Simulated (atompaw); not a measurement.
## PBE PAW (atompaw) dataset for actinium, scalar-relativistic all-electron reference.

atompaw 4.2.0.5 input, output lines left out:

```
Ac 89
GGA-PBE scalarrelativistic loggrid 2001 logderivrange -5 5 251
7 7 6 4 0 0
7 1 0
6 2 1
0 0 0
c
c
c
c
c
v
v
c
c
c
c
v
v
c
c
c
v
c
3
3.00 2.40 2.55 2.50
n
n
y
2.45
n
y
-0.15
y
0.65
n
custom rrkj gramschmidtortho sinc
bessel
1.90
2.40
2.15
3.00
3.00
3.00
3.00
3.00
```

All-electron outer shells of the reference configuration (PBE, scalar-relativistic, ld1.x):

```
shell  level (eV)  outermost node (bohr)  outermost maximum (bohr)
   5p     -175.13                   0.43                      0.75
   5d      -80.13                   0.45                      0.86
   6s      -40.59                   0.84                      1.45
   6p      -20.12                   0.95                      1.75
   7s       -3.94                   1.90                      3.76
   6d       -2.25                   1.17                      2.65
   7p       -1.18                   2.40                      5.20
```

(1) Does this generation succeed?

## Answers

(1) No. atompaw 4.2.0.5 stopped with "atompaw: The overlap operator has at least one negative eigenvalue!": the overlap operator built from these waves and projectors is not positive definite.

The atompaw run behind this lasted 18 s of wall time on one thread (processor not recorded).
